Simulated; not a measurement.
One change: `CB(O)[SiH2]O` becomes `CB(O)[SiH2][AlH2]`.

PBE0-D4/def2-TZVP geometries, multiplicity 1. Each molecule was computed in one conformer, which needn't be the lowest.

```csv
property,`CB(O)[SiH2]O`
LUMO energy (PBE/def2-TZVPP) / eV,-1.46
HOMO energy (PBE/def2-TZVPP) / eV,-6.25
HOMO energy (ωB97M-V/def2-TZVPP) / eV,-9.69
LUMO energy (ωB97M-V/def2-TZVPP) / eV,1.49
LUMO energy (B3LYP/def2-TZVPP) / eV,-0.69
zero-point energy (PBE0-D4/def2-TZVP) / kJ/mol,229.3
```

Question: What does the change do to each property? (Estimate.)

Answer: The calculation gave: 
| property | `CB(O)[SiH2][AlH2]` | shift |
| --- | --- | --- |
| LUMO energy (PBE/def2-TZVPP) / eV | -2.81 | -1.35 |
| HOMO energy (PBE/def2-TZVPP) / eV | -6.03 | 0.22 |
| HOMO energy (ωB97M-V/def2-TZVPP) / eV | -9.08 | 0.61 |
| LUMO energy (ωB97M-V/def2-TZVPP) / eV | -0.44 | -1.93 |
| LUMO energy (B3LYP/def2-TZVPP) / eV | -2.26 | -1.57 |
| zero-point energy (PBE0-D4/def2-TZVP) / kJ/mol | 225.3 | -4.0 |

With PBE0 the HOMO rises by 0.42 eV and the LUMO falls by 1.58 eV, so the gap narrows by about 2.00 eV. PBE moves the HOMO by 0.22 eV and ωB97M-V by 0.61 eV. The zero-point energy changes by -4.0 kJ/mol with +3 modes.

Positive LUMOs are unbound, so they and the gaps depend on the basis.

B3LYP here is the variant with VWN-RPA as its local correlation; programs differ in this.

Wall-clock times of runs on species here (12 to 13 atoms): PBE0-D4/def2-TZVPP single point (2 runs), 3 to 3.6 s each; B97M-V/def2-TZVPP single point (2 runs), 10 to 12 s each; PBE0-D4/def2-TZVP relaxation (2 runs), 32 to 94 s each; PBE0-D4/def2-TZVP vibrational analysis (2 runs), 2.8 to 3.4 min each. They ran on 4 threads of Arm Neoverse V1. The hosts were shared, and the program was a development build.
